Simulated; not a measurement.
Results of a calculation; reference values are marked as such.
Exchange energies: the exact (Fock) value of the Kohn-Sham orbitals and density-functional approximations, as 100 (|E| - |E exact|)/|E exact|, negative where the magnitude is too small. Species: Cu [Ar] 3d10 4s1; S+ [Ne] 3s2 3p3; Mn [Ar] 3d5 4s2. Level of theory: non-relativistic Kohn-Sham, LDA (Slater exchange, Perdew-Wang correlation), spin-polarised, spherical densities, point nucleus (a radial shooting solver on a logarithmic mesh with Libxc functionals). Every spin shell is full or empty, so the densities are truly spherical. Functionals are evaluated on that one density, not self-consistently.

functional             Cu        S+        Mn
exact (hartree)  -65.4876  -24.7103  -50.8170
LDA                 -5.60     -7.94     -6.39
B88                 +0.57     0.00     +0.27
WC                  -0.58     -1.58     -1.00
AM05                -5.05     -6.94     -5.73
B86b                +0.60     +0.10     +0.32
G96                 +0.78     +0.09     +0.44
EV93                +0.72     +1.24     +0.70
TPSS                +0.48     +0.23     +0.28
SCAN                +0.60     +0.29     +0.41
MS2                 +0.09     +0.11     -0.01
MVS                 +0.32     -0.21     +0.03

Time and hardware: 3 timed runs behind this took 0.09 to 0.15 s of wall time each, on one thread (processor not recorded).
